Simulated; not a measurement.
The numbers below are computed, except where a source is named.
All-electron atom: the thulium ion Tm4+ in [Xe] 4f11.

Code: a radial shooting solver on a logarithmic mesh with Libxc functionals. Model: scalar-relativistic Kohn-Sham, PBEsol, spin-polarised, spherical densities, finite nucleus; open shells are filled with parallel spins first (spin-orbit coupling, left out, can overturn this in heavy ions); Fermi nuclear charge, rms radius 5.2256 fm.

Energy parts (eV):
part                      energy
total                 -368944.38
kinetic                400915.00
electron-nucleus      -903328.21
Hartree                141060.08
exchange-correlation    -7591.26

Orbitals (lengths in bohr, moments of r in powers of bohr; <r^-3> diverges for s and p1/2; r(max) is where P^2 peaks; r(90%) holds 90 % of the orbital's charge):
1s up: occ. 1; eigenvalue (eV) -59306.78; r(max) 0.01262; r(90%) 0.0363; <r^2> 0.0005489
1s down: occ. 1; eigenvalue (eV) -59306.78; r(max) 0.01262; r(90%) 0.0363; <r^2> 0.0005489
2s up: occ. 1; eigenvalue (eV) -10053.28; r(max) 0.07192; r(90%) 0.132; <r^2> 0.008522
2s down: occ. 1; eigenvalue (eV) -10053.23; r(max) 0.07192; r(90%) 0.132; <r^2> 0.008521
2p up: occ. 3; eigenvalue (eV) -8885.306; r(max) 0.05855; r(90%) 0.123; <r^-3> 15120; <r^2> 0.006948
2p down: occ. 3; eigenvalue (eV) -8885.269; r(max) 0.05855; r(90%) 0.123; <r^-3> 15120; <r^2> 0.006948
3s up: occ. 1; eigenvalue (eV) -2304.487; r(max) 0.2034; r(90%) 0.324; <r^2> 0.05588
3s down: occ. 1; eigenvalue (eV) -2303.014; r(max) 0.2033; r(90%) 0.324; <r^2> 0.05584
3p up: occ. 3; eigenvalue (eV) -1950.713; r(max) 0.2003; r(90%) 0.330; <r^-3> 3275; <r^2> 0.05632
3p down: occ. 3; eigenvalue (eV) -1949.243; r(max) 0.2002; r(90%) 0.330; <r^-3> 3279; <r^2> 0.05627
3d up: occ. 5; eigenvalue (eV) -1513.065; r(max) 0.1633; r(90%) 0.311; <r^-3> 432.7; <r^2> 0.04693
3d down: occ. 5; eigenvalue (eV) -1511.936; r(max) 0.1633; r(90%) 0.311; <r^-3> 433.1; <r^2> 0.04687
4s up: occ. 1; eigenvalue (eV) -500.0101; r(max) 0.4641; r(90%) 0.714; <r^2> 0.2788
4s down: occ. 1; eigenvalue (eV) -497.0714; r(max) 0.4641; r(90%) 0.714; <r^2> 0.2790
4p up: occ. 3; eigenvalue (eV) -383.3943; r(max) 0.4852; r(90%) 0.766; <r^-3> 747.9; <r^2> 0.3158
4p down: occ. 3; eigenvalue (eV) -380.5142; r(max) 0.4852; r(90%) 0.767; <r^-3> 746.7; <r^2> 0.3161
4d up: occ. 5; eigenvalue (eV) -228.3919; r(max) 0.5000; r(90%) 0.852; <r^-3> 83.59; <r^2> 0.3736
4d down: occ. 5; eigenvalue (eV) -225.5771; r(max) 0.5001; r(90%) 0.853; <r^-3> 83.36; <r^2> 0.3746
4f up: occ. 7; eigenvalue (eV) -57.9399; r(max) 0.4876; r(90%) 1.19; <r^-3> 12.89; <r^2> 0.6342
4f down: occ. 4; eigenvalue (eV) -55.3625; r(max) 0.4888; r(90%) 1.21; <r^-3> 12.71; <r^2> 0.6553
5s up: occ. 1; eigenvalue (eV) -102.0632; r(max) 1.068; r(90%) 1.69; <r^2> 1.558
5s down: occ. 1; eigenvalue (eV) -100.7911; r(max) 1.072; r(90%) 1.70; <r^2> 1.576
5p up: occ. 3; eigenvalue (eV) -73.0440; r(max) 1.204; r(90%) 1.96; <r^-3> 110.0; <r^2> 2.072
5p down: occ. 3; eigenvalue (eV) -72.1176; r(max) 1.211; r(90%) 1.98; <r^-3> 107.4; <r^2> 2.101

The highest occupied level is 4f down at -55.363 eV. Spin moment in Bohr magnetons: 3. Summed over all electrons, <r^2> = 29.89 bohr^2, which gives a Langevin (diamagnetic) susceptibility term of -23.7 x 10^-6 cm^3/mol. The spin density at the nucleus is 0.46 e/bohr^3 (1s 0.01, 2s -0.93, 3s -11.13, 4s 3.19, 5s 9.33).

Time and hardware: the run behind this took 0.24 s of wall time on one thread (processor not recorded).
